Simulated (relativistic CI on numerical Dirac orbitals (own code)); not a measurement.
# Electric-dipole transitions in Rn LII

Calculated at this level of theory: Dirac-Coulomb-Breit CI, KLI orbitals optimised for each configuration, model QED (radiative potential, 1s self-energy scaled to tabulated hydrogen-like ionisation energies), unscaled Slater integrals (own radial code, finite nucleus).

Configuration list (outside the closed core [Ar] 3d10): 4s2 4p5, 4s 4p6, 4s2 4p4 4d, 4s2 4p4 4f, 4s 4p5 4d, 4s 4p5 4f, 4p6 4d, 4s2 4p3 4d 4f, 4s 4p4 4d2, 4p6 4f, 4s 4p4 4f2, 4p5 4d 4f, 4s2 4p4 5s, 4s2 4p4 5p, 4p6 5s, 4s2 4p3 4f 5s, 4s 4p4 4d 5s, 4s2 4p4 5d, 4s 4p5 5s, 4s2 4p4 5f, 4s 4p5 5p, 4s2 4p4 5g, 4s 4p5 5d, 4p5 4f 5s, 4s 4p5 5f, 4s2 4p4 6s, 4s 4p5 5g, 4s2 4p3 4d2, 4s2 4p2 4d3, 4s2 4p2 4d2 4f, 4s 4p3 4d3, 4s 4p3 4d2 4f, 4s2 4p2 4d2 5s, 4p5 4d2, 4p4 4d3, 4p4 4d2 4f, 4p4 4d2 5s, 4p5 4d 5s, 4p4 4d 4f 5s, 4p4 4d 5s2, 4s2 4p3 5s2, 4s2 4p2 4d 5s2, 4s2 4p2 4f 5s2, 4s 4p3 4d 5s2, 4s 4p3 4f 5s2. Double excitations out of closed p, d and f shells are left out; levels of such configurations are missing from the list, as are those of other unlisted configurations, and high levels can miss mixing partners. These lack a partner that the ground configuration has and come out too high: 4s2 4p4 5p, 4s2 4p4 5d, 4s 4p5 5s, 4s2 4p4 5f, 4s 4p5 5p.

| λ vac (Å) | Lower | Upper | A (s⁻¹) | log gf | S velocity/length |
| --- | --- | --- | --- | --- | --- |
| 28.281 | 4s2 4p4 4d 4D_5/2 [3] | 4s2 4p3 4d2 4P°_3/2 [97] | 4.54e+12 | 0.34 | 0.98 |
| 28.362 | 4s2 4p4 4d 2F_7/2 [5] | 4s2 4p3 4d2 2F°_5/2 [99] | 4.31e+12 | 0.49 | 0.98 |
| 28.384 | 4s2 4p4 4d 2F_7/2 [5] | 4s2 4p3 4d2 2F°_7/2 [98] | 5.24e+12 | 0.70 | 0.99 |
| 28.411 | 4s2 4p4 4d 4F_9/2 [9] | 4s2 4p3 4d2 4D°_7/2 [146] | 5.48e+12 | 0.72 | 0.97 |
| 28.522 | 4s2 4p4 4d 4D_5/2 [3] | 4s2 4p3 4d2 2D°_5/2 [94] | 2.46e+12 | 0.26 | 0.98 |
| 28.525 | 4s2 4p4 4d 2F_7/2 [8] | 4s2 4p3 4d2 4P°_5/2 [137] | 5.43e+12 | 0.60 | 0.97 |
| 28.620 | 4s2 4p4 4d 4F_9/2 [9] | 4s2 4p3 4d2 4F°_9/2 [136] | 2.93e+12 | 0.56 | 0.99 |
| 28.702 | 4s2 4p4 4d 2D_5/2 [11] | 4s2 4p3 4d2 2D°_5/2 [164] | 4.63e+12 | 0.53 | 0.99 |
| 28.725 | 4s2 4p4 4d 2D_5/2 [11] | 4s2 4p3 4d2 2F°_7/2 [163] | 4.09e+12 | 0.61 | 1.01 |
| 28.750 | 4s2 4p4 4d 2F_7/2 [8] | 4s2 4p3 4d2 4D°_7/2 [134] | 3.68e+12 | 0.56 | 0.99 |
| 28.768 | 4s2 4p4 4d 2F_7/2 [8] | 4s2 4p3 4d2 2G°_9/2 [133] | 3.32e+12 | 0.61 | 1.01 |
| 28.793 | 4s2 4p5 2P°_3/2 [1] | 4s2 4p4 4d 2S_1/2 [26] | 6.63e+12 | 0.22 | 1.01 |
| 28.815 | 4s2 4p4 4d 4F_9/2 [9] | 4s2 4p3 4d2 4G°_11/2 [135] | 3.84e+12 | 0.76 | 1.01 |
| 28.865 | 4s2 4p5 2P°_3/2 [1] | 4s2 4p4 4d 2P_3/2 [25] | 4.31e+12 | 0.33 | 1.01 |
| 28.908 | 4s2 4p5 2P°_3/2 [1] | 4s2 4p4 4d 2D_5/2 [24] | 4.56e+12 | 0.53 | 1.02 |
| 41.582 | 4s2 4p4 4d 2G_7/2 [22] | 4s2 4p4 4f 2H°_9/2 [199] | 2.26e+12 | 0.77 | 0.99 |
| 42.223 | 4s2 4p4 4d 2F_7/2 [5] | 4s2 4p4 4f 2G°_9/2 [58] | 1.81e+12 | 0.69 | 1.00 |
| 46.637 | 4s2 4p5 2P°_3/2 [1] | 4s2 4p4 4d 2D_5/2 [13] | 1.23e+12 | 0.38 | 1.03 |
| 47.123 | 4s2 4p4 4d 4F_9/2 [9] | 4s2 4p4 4f 4G°_11/2 [62] | 8.65e+11 | 0.54 | 1.00 |
| 47.474 | 4s2 4p4 4d 2D_5/2 [13] | 4s2 4p3 4d2 2F°_7/2 [69] | 1.47e+12 | 0.60 | 0.99 |

Terms are leading LS components. Brackets give the number of a level in order of energy, since labels repeat. The list gives strong lines, with weight on those to low levels, among the lowest 400 of 9444 levels, so that lines to higher ones, which can be the strongest, are missing. Levels whose partners in the same complex of configurations lie outside the list can be far off, and so can their lines. Rates are taken at the computed energies, electric ones in the length gauge. A velocity-to-length ratio far from 1 marks an uncertain rate.

At this charge energies of transitions that change n are usually good to better than 1 %, and those within a shell (Δn = 0) to a few per cent.

LS names give the leading component of a level, which can be under half, so a name can repeat, a term be missing and a line seem to break the LS rules.

The run behind this took 22 s of wall time on one thread of Intel Xeon Platinum 8375C (Ice Lake). The host was shared with other jobs.
